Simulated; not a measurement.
Species: CH4N (charge 1, multiplicity 1), formula CH₄N.

Question: How many basis functions does frozen-core CCSD(T)/cc-pVTZ // PBE0-D3(BJ)/def2-TZVP use, how many core orbitals are frozen, and how many electrons are correlated?

Answer: 116 basis functions and 2 frozen orbitals, which leaves 12 correlated electrons. Core time is of the order of seconds.
